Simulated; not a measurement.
Ba+, configuration [Xe] 6s1 (the NIST ground configuration). Calculated with a radial shooting solver on a logarithmic mesh with Libxc functionals: scalar-relativistic Kohn-Sham, SCAN, spin-unpolarised, spherical densities, finite nucleus; meta-GGA in the generalised Kohn-Sham scheme; Fermi nuclear charge, rms radius 4.8378 fm.

Normalised radial functions P(r) = r R(r), r in bohr:

r,4p,6s
0.003623,0.0147,0.0284
0.005808,0.0331,0.0379
0.009237,0.0716,0.0456
0.01481,0.1490,0.0449
0.02355,0.2794,0.0256
0.03746,0.4453,-0.0189
0.06005,0.5157,-0.0689
0.09551,0.2211,-0.0563
0.1531,-0.4852,0.0558
0.2435,-0.7234,0.1016
0.3904,0.3698,-0.0830
0.6209,1.3658,-0.1324
0.9875,0.8464,0.1779
1.583,0.1523,0.1912
2.518,0.0070,-0.2749
4.037,0.0000,-0.5544
6.42,0.0000,-0.3021
10.29,0.0000,-0.0397
16.37,0.0000,-0.0009

4p: eigenvalue -190.84 eV, 2 radial nodes at r = 0.113, 0.346 bohr, <r> = 0.716 bohr, 90 % of the charge inside 1.04 bohr. 6s: eigenvalue -7.472 eV, 5 radial nodes at r = 0.0316, 0.125, 0.329, 0.777, 1.96 bohr, <r> = 4.45 bohr, 90 % of the charge inside 6.38 bohr.

Empty levels of this run are not shown, since the potential may be unsettled where no density lies.

Timing: the run behind this needed 0.94 s (wall time) on one thread (processor not recorded).
